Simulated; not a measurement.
The americium ion Am+, configuration [Rn] 5f7 7s1 (the NIST ground configuration).

All-electron calculation, scalar-relativistic Kohn-Sham, PBE, spin-unpolarised, spherical densities, point nucleus. Program: a radial shooting solver on a logarithmic mesh with Libxc functionals.

Energy parts (eV):
total: -826959.17
kinetic: 988361.87
electron-nucleus: -2107473.85
Hartree: 305768.04
exchange-correlation: -13615.24

Orbitals (lengths in bohr, moments of r in powers of bohr; <r^-3> diverges for s and p1/2):
orbital  occ.  eigenvalue (eV)  <r^-3>
1s          2        -125667.7       -
2s          2        -23792.32       -
2p          6        -19514.33   54570
3s          2        -6072.786       -
3p          6        -4895.455   13410
3d         10        -3929.976    1444
4s          2        -1580.193       -
4p          6        -1196.466    3586
4d         10        -829.5165   354.3
4f         14        -446.9138   80.30
5s          2        -359.4097       -
5p          6        -239.0061   879.4
5d         10        -117.4163   71.64
5f          7          -8.8057   7.211
6s          2         -57.1615       -
6p          6         -29.1971   132.8
6d          0          -6.7284   3.950
7s          1          -9.0338       -
7p          0          -5.0827   11.86

The highest occupied level is 5f at -8.806 eV. The density falls to 0.001 e/bohr^3 at r = 4.53 bohr. For comparison, the ionisation energy in NIST's Atomic Spectra Database is 11.7 eV (semi-empirical). In exact Kohn-Sham theory the highest level is minus the ionisation energy, but local and semilocal functionals leave it too shallow, through self-interaction and a potential that decays too fast; potentials with the right tail come closer. Summed over all electrons, <r^2> = 72.83 bohr^2, which gives a Langevin (diamagnetic) susceptibility term of -57.7 x 10^-6 cm^3/mol.

Beside tabulated values, note that spin-unpolarised runs miss the spin-polarisation part of the exchange energy of open shells, and scalar-relativistic runs lack spin-orbit coupling.

Cost: the run behind this needed 0.28 s of wall time on one thread (processor not recorded).
